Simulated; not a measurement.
Values are calculated unless marked as measured or tabulated.
Cf6+, 92 electrons, occupied as [Rn] 5f6. Code: a radial shooting solver on a logarithmic mesh with Libxc functionals. Model: scalar-relativistic Kohn-Sham, r2SCAN, spin-polarised, spherical densities, finite nucleus; open shells are filled with parallel spins first (spin-orbit coupling, left out, can overturn this in heavy ions); meta-GGA in the generalised Kohn-Sham scheme; Fermi nuclear charge, rms radius 5.84 fm (estimated from 0.836 A^(1/3) + 0.57 fm).

Normalised radial functions P(r) = r R(r), r in bohr:

```
   r/bohr * 6s up, o 6s down, + 5f up (the largest magnitude, 1.05, reaches the edge; | marks zero, & curves that meet)
0.0008012                             + &
 0.001077                             + &
 0.001448                             +  &
 0.001947                             +  &
 0.002618                             +   &
  0.00352                             +   &
 0.004732                             +   &
 0.006362                             +   &
 0.008554                             +  &
   0.0115                             +&
  0.01546                            &+
  0.02079                         *o  +
  0.02817                       *o    +
  0.03788                        &    |+
  0.05093                           & |+
  0.06847                             |  +&
  0.09206                             |     + &
   0.1238                             |    &    +
   0.1664                        *o   |             +
   0.2237                  &          |              +
   0.3008                         *o  |         +
   0.4044                          +  |           &
   0.5437            +                |             &
    0.731  +                     &    |
   0.9907  + &                        |
    1.332   &      +                  |
    1.791              o*   +         |
    2.408                        o*+  |
    3.237                            &|
    4.352                             &
    5.851                             &
```

6s up: eigenvalue -136.52 eV, 5 radial nodes at r = 0.0137, 0.0571, 0.147, 0.321, 0.687 bohr, <r> = 1.23 bohr, 90 % of the charge inside 1.73 bohr. 6s down: eigenvalue -132.23 eV, 5 radial nodes at r = 0.0137, 0.0571, 0.147, 0.321, 0.685 bohr, <r> = 1.25 bohr, 90 % of the charge inside 1.76 bohr. 5f up: eigenvalue -87.131 eV, 1 radial node at r = 0.384 bohr, <r> = 1.01 bohr, 90 % of the charge inside 1.53 bohr.

Time and hardware: the run behind this took 0.34 s of wall time on one thread (processor not recorded).
